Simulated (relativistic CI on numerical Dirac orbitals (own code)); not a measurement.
## Electric-dipole transitions in Es⁷⁴⁺

These numbers are calculated, not measured: Dirac-Coulomb-Breit CI, KLI orbitals optimised for each configuration, a model potential for QED, unscaled Slater integrals (own radial code, finite nucleus).

Configuration list (outside the closed core [Ne]): 3s²3p⁶3d⁷, 3s²3p⁵3d⁸, 3s²3p⁴3d⁹, 3s3p⁶3d⁸, 3p⁶3d⁹, 3s3p⁵3d⁹, 3s²3p⁶3d⁶4s, 3s²3p⁶3d⁶4p, 3s²3p⁴3d⁸4s, 3s²3p⁶3d⁶4d, 3s²3p⁵3d⁷4s, 3s²3p⁶3d⁶4f, 3s²3p⁴3d⁸4p, 3s²3p⁴3d⁸4d, 3s²3p⁵3d⁷4p, 3s²3p⁶3d⁵4s², 3s3p⁵3d⁸4s, 3s²3p⁵3d⁷4d, 3s²3p⁶3d⁵4s4p, 3s3p⁵3d⁸4p, 3s²3p⁵3d⁷4f, 3s3p⁶3d⁷4s, 3s²3p⁶3d⁶5s, 3s²3p⁶3d⁵4s4d, 3s3p⁵3d⁸4d, 3s²3p⁵3d⁶4s², 3s²3p⁶3d⁶5p, 3p⁶3d⁸4s, 3s²3p⁶3d⁶5d, 3s3p⁶3d⁷4p, 3s²3p⁶3d⁶5f, 3p⁶3d⁸4p, 3s3p⁶3d⁶4s², 3s²3p⁵3d⁷5s. Levels of other configurations are missing.

```tsv
λ vac (Å)	Lower	Upper	A (s⁻¹)	E lower (eV)	E upper (eV)
2.9596	3s²3p⁶3d⁷ ⁴F9/2 [1]	3s²3p⁵3d⁷4s ⁴F°9/2 [252]	3.97e+13	0.00	4189.18
2.9776	3s²3p⁶3d⁷ ⁴F9/2 [5]	3s²3p⁵3d⁷4s ²G°9/2 [387]	4.91e+13	278.04	4441.88
2.9795	3s²3p⁶3d⁷ ²H11/2 [8]	3s²3p⁵3d⁷4s ²H°11/2 [396]	4.79e+13	289.48	4450.79
2.9937	3s²3p⁶3d⁷ ⁴F9/2 [1]	3s²3p⁵3d⁷4s ²G°9/2 [241]	6.44e+13	0.00	4141.54
2.9951	3s²3p⁶3d⁷ ⁴P5/2 [7]	3s²3p⁵3d⁷4s ⁴D°7/2 [380]	7.68e+13	289.47	4429.08
2.9955	3s²3p⁶3d⁷ ²H11/2 [8]	3s²3p⁵3d⁷4s ²I°13/2 [378]	9.47e+13	289.48	4428.49
2.9981	3s²3p⁶3d⁷ ⁴F9/2 [1]	3s²3p⁵3d⁷4s ⁴G°11/2 [238]	3.69e+13	0.00	4135.41
2.9987	3s²3p⁶3d⁷ ²D5/2 [3]	3s²3p⁵3d⁷4s ²F°7/2 [248]	8.94e+13	32.35	4166.95
3.0000	3s²3p⁶3d⁷ ⁴F7/2 [4]	3s²3p⁵3d⁷4s ⁴G°9/2 [366]	6.38e+13	270.27	4403.14
3.0014	3s²3p⁶3d⁷ ⁴F9/2 [5]	3s²3p⁵3d⁷4s ⁴G°11/2 [367]	8.24e+13	278.04	4408.99
3.0040	3s²3p⁶3d⁷ ⁴F9/2 [1]	3s²3p⁵3d⁷4s ⁴G°11/2 [237]	8.21e+13	0.00	4127.26
3.0064	3s²3p⁶3d⁷ ²P3/2 [2]	3s²3p⁵3d⁷4s ²D°5/2 [242]	6.63e+13	20.17	4144.21
3.0642	3s²3p⁶3d⁷ ⁴F9/2 [1]	3s²3p⁶3d⁶4p ²F°7/2 [206]	4.35e+13	0.00	4046.28
3.0677	3s²3p⁶3d⁷ ⁴F9/2 [1]	3s²3p⁶3d⁶4p ⁴F°9/2 [204]	3.99e+13	0.00	4041.59
3.0716	3s²3p⁶3d⁷ ²H11/2 [8]	3s²3p⁶3d⁶4p ²H°11/2 [308]	5.92e+13	289.48	4325.92
3.2503	3s²3p⁶3d⁷ ⁴F7/2 [4]	3s²3p⁶3d⁶4p ⁴G°9/2 [221]	3.33e+13	270.27	4084.81
3.2559	3s²3p⁶3d⁷ ⁴F9/2 [1]	3s²3p⁶3d⁶4p ²H°11/2 [164]	4.34e+13	0.00	3808.02
3.2572	3s²3p⁶3d⁷ ⁴F9/2 [1]	3s²3p⁶3d⁶4p ⁴F°9/2 [163]	3.66e+13	0.00	3806.42
3.2630	3s²3p⁶3d⁷ ²H11/2 [8]	3s²3p⁶3d⁶4p ²H°11/2 [223]	4.66e+13	289.48	4089.19
3.2639	3s²3p⁶3d⁷ ⁴F9/2 [1]	3s²3p⁶3d⁶4p ⁴D°7/2 [158]	3.17e+13	0.00	3798.65
6.3080	3s²3p⁶3d⁷ ²H9/2 [15]	3s²3p⁵3d⁸ ²F°7/2 [71]	4.04e+13	561.13	2526.62
6.3456	3s²3p⁶3d⁷ ²G7/2 [16]	3s²3p⁵3d⁸ ²D°5/2 [70]	3.59e+13	564.99	2518.85
6.3555	3s²3p⁵3d⁸ ²G°9/2 [40]	3s²3p⁴3d⁹ ²F7/2 [94]	4.91e+13	1119.49	3070.30
6.3565	3s²3p⁶3d⁷ ⁴F9/2 [5]	3s²3p⁵3d⁸ ²G°9/2 [61]	1.79e+13	278.04	2228.54
6.3735	3s²3p⁶3d⁷ ⁴F7/2 [4]	3s²3p⁵3d⁸ ⁴D°7/2 [60]	1.68e+13	270.27	2215.56
6.3865	3s²3p⁵3d⁸ ²H°11/2 [35]	3s²3p⁴3d⁹ ²G9/2 [90]	5.74e+13	1089.50	3030.86
6.3940	3s²3p⁶3d⁷ ²H11/2 [8]	3s²3p⁵3d⁸ ²G°9/2 [61]	4.15e+13	289.48	2228.54
6.3991	3s²3p⁶3d⁷ ⁴F9/2 [5]	3s²3p⁵3d⁸ ⁴D°7/2 [60]	1.68e+13	278.04	2215.56
6.4000	3s²3p⁶3d⁷ ²F7/2 [10]	3s²3p⁵3d⁸ ²F°5/2 [63]	3.36e+13	302.70	2239.96
6.4371	3s²3p⁶3d⁷ ⁴P5/2 [7]	3s²3p⁵3d⁸ ⁴D°7/2 [60]	2.03e+13	289.47	2215.56
6.4500	3s²3p⁶3d⁷ ²H9/2 [15]	3s²3p⁵3d⁸ ²H°9/2 [69]	2.39e+13	561.13	2483.36
6.8328	3s²3p⁴3d⁹ ⁴F9/2 [50]	3s3p⁵3d⁹ ²F°7/2 [116]	4.93e+13	1614.02	3428.56
6.8854	3s²3p⁵3d⁸ ²F°7/2 [21]	3s3p⁶3d⁸ ⁴P5/2 [74]	3.21e+13	800.24	2600.92
6.8907	3s²3p⁵3d⁸ ⁴G°11/2 [19]	3s3p⁶3d⁸ ⁴F9/2 [73]	4.13e+13	780.49	2579.77
6.9107	3s²3p⁵3d⁸ ⁴G°9/2 [29]	3s3p⁶3d⁸ ⁴F7/2 [81]	3.51e+13	1061.45	2855.55
14.642	3s²3p⁶3d⁷ ⁴F9/2 [1]	3s²3p⁵3d⁸ ²F°7/2 [25]	6.96e+12	0.00	846.79
14.752	3s²3p⁶3d⁷ ⁴F7/2 [4]	3s²3p⁵3d⁸ ²D°5/2 [37]	3.47e+12	270.27	1110.70
14.813	3s²3p⁶3d⁷ ⁴F9/2 [5]	3s²3p⁵3d⁸ ²G°7/2 [38]	5.62e+12	278.04	1115.02
14.894	3s²3p⁶3d⁷ ²D5/2 [3]	3s²3p⁵3d⁸ ²P°3/2 [28]	5.14e+12	32.35	864.82
14.938	3s²3p⁶3d⁷ ²H11/2 [8]	3s²3p⁵3d⁸ ²G°9/2 [40]	5.54e+12	289.48	1119.49
14.955	3s²3p⁶3d⁷ ⁴P5/2 [7]	3s²3p⁵3d⁸ ⁴S°3/2 [39]	5.61e+12	289.47	1118.53
15.005	3s²3p⁵3d⁸ ²F°7/2 [25]	3s²3p⁴3d⁹ ²D5/2 [54]	8.69e+12	846.79	1673.05
15.147	3s²3p⁶3d⁷ ²D5/2 [3]	3s²3p⁵3d⁸ ²D°5/2 [27]	3.55e+12	32.35	850.90
15.260	3s²3p⁶3d⁷ ²H9/2 [15]	3s²3p⁵3d⁸ ²G°7/2 [45]	3.73e+12	561.13	1373.59
15.351	3s²3p⁶3d⁷ ⁴F9/2 [1]	3s²3p⁵3d⁸ ⁴F°9/2 [22]	3.49e+12	0.00	807.65
```

Terms are leading LS components. Brackets give the number of a level in order of energy, since labels repeat. The list gives strong lines, with weight on those to low levels, without lines whose two gauges differ by over a factor of 2.5, among the lowest 400 of 9870 levels, so that lines to higher ones, which can be the strongest, are missing. Levels whose partners in the same complex of configurations lie outside the list can be far off, and so can their lines. Rates are taken at the computed energies, electric ones in the length gauge.

At this charge energies of transitions that change n are usually good to better than 1 %, and those within a shell (Δn = 0) to a few per cent.

LS names give the leading component of a level, which can be under half, so a name can repeat, a term be missing and a line seem to break the LS rules.

The calculation behind this needed 19 s (wall time) on one thread (processor not recorded).
